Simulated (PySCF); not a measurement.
Structure problem from calculated spectra and properties.

Formula: C4H5F3O2S.

* Valence photoelectron: vertical ionisation energy: 11.08 eV [ΔSCF CAM-B3LYP/def2-SVPD]
* Triplet: lowest triplet excitation (Tamm–Dancoff): 4.31 eV [TDA CAM-B3LYP/def2-SVPD]
* NMR, other nuclei: isotropic shieldings of nuclei other than C and H, by class: 107 (2 O), 243 (3 F), 245 (1 S) ppm [GIAO KT3/pcSseg-1]
* Dipole: 4.07 D [CAM-B3LYP/def2-SVPD]
* Rotational structure: rotational constants A, B, C: 1.942, 0.904, 0.818 GHz [PBE0-D3(BJ)/def2-SVP]
* 1H NMR: chemical shifts (computed TMS as zero) by class: 6.67 (1 H), 6.47 (1 H), 2.81 (3 H) ppm [GIAO KT3/pcSseg-1]
* 13C NMR: chemical shifts (computed TMS as zero) by class: 140.8 (1 C), 125.5 (1 C), 123.9 (1 C), 45.5 (1 C) ppm [GIAO KT3/pcSseg-1]
* Polarisability: 76.4 au [CAM-B3LYP/def2-SVPD]
* UV, strongest line: among the 10 lowest singlet transitions: S5 at 7.48 eV (166 nm, f = 0.327) [TDDFT CAM-B3LYP/def2-SVPD]

The electronic properties come from PySCF, for the isolated species, density fitting. Levels stand in brackets. One conformer (not necessarily the lowest) at the PBE0-D3(BJ)/def2-SVP geometry, without solvent, vibrations or thermal averaging. NMR values are class means; diastereotopic atoms form classes of their own.

Question: Give a SMILES that accounts for the data.

Answer: Numbering: `[CH2:1]=[C:2]([C:3]([F:4])([F:5])[F:6])[S:7]([CH3:8])(=[O:9])=[O:10]`. 4 carbons fall into 4 classes; from least to most shielded: fully substituted alkene carbon [C2] (140.8 ppm), terminal =CH2 carbon [C1] (125.5 ppm), CF3 carbon [C3] (123.9 ppm), S-methyl carbon [C8] (45.5 ppm). Hydrogen classes from least to most shielded: 1 H on a terminal =CH2 carbon, C1 (6.67 ppm), 1 H on a terminal =CH2 carbon, C1 (6.47 ppm), 3 H on an S-methyl carbon, C8 (2.81 ppm, a mean of values up to 0.7 ppm apart in this geometry). The other shieldings belong to: 107 ppm, sulfonyl oxygen [O9/O10]; 243 ppm, fluorine of a CF3 group [F4/F5/F6]; 245 ppm, sulfonyl sulfur [S7]. The first electron is taken from the HOMO, whose largest Löwdin shares are 0.36 on a sulfonyl oxygen, 0.21 on a sulfonyl oxygen, 0.12 on the fully substituted alkene carbon and 0.10 on the sulfonyl sulfur. The optimised geometry has point group C1 and is an asymmetric top. Structure: `C=C(C(F)(F)F)S(C)(=O)=O`. Computed isomers that give other values at the same levels: `C=CCS(=O)(=O)C(F)(F)F` (rotational constant A: 2.179 GHz; this holds for the one conformer computed). The assignments are read from this structure; whether some other isomer fits the data as well wasn't checked.

Conformer computed: `[CH2:1]=[C:2]([C:3]([F:4])([F:5])[F:6])[S:7]([CH3:8])(=[O:9])=[O:10]`: C1–C2–C3–F4 -12°, C1–C2–S7–C8 113°.

Wall-clock times with 15 atoms in the input: KT3/pcSseg-1 NMR shielding, 37 s; PBE0-D3(BJ)/def2-SVP geometry optimisation (2 runs), 2.7 to 2.9 min each; TDDFT CAM-B3LYP/def2-SVPD, 7.6 min. They ran on one thread of Arm Neoverse V1 (where recorded). The times give a sense of scale, and aren't a controlled comparison. Some hosts were shared, so the times are rough.
